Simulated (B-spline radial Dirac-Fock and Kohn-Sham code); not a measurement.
Form factor and incoherent scattering function of Ds¹⁰⁹⁺

System: darmstadtium as Ds¹⁰⁹⁺, configuration 1s1 (predicted ground configuration).

Calculated with a radial finite-basis atomic code, using configuration-average Dirac-Fock orbitals. f₀ is the Fourier transform of the spherical electron density, S the Waller-Hartree incoherent function, and s = sin θ/λ.

```
s (Å⁻¹)     f₀      S
      0  1.000  0.000
   0.08  1.000  0.000
    0.1  1.000  0.000
   0.12  1.000  0.000
   0.15  1.000  0.000
   0.18  1.000  0.000
   0.22  1.000  0.000
   0.27  1.000  0.000
   0.32  1.000  0.000
   0.39  1.000  0.000
   0.47  1.000  0.000
   0.57  1.000  0.001
   0.69  0.999  0.001
   0.84  0.999  0.002
   1.01  0.999  0.002
   1.23  0.998  0.003
   1.48  0.998  0.005
    1.8  0.997  0.007
   2.17  0.995  0.010
   2.63  0.993  0.015
   3.18  0.989  0.022
   3.85  0.984  0.031
   4.66  0.977  0.045
```

f₀ starts at the number of electrons, 1. The sum of ⟨r²⟩ over the electrons is 0.0001469 bohr².
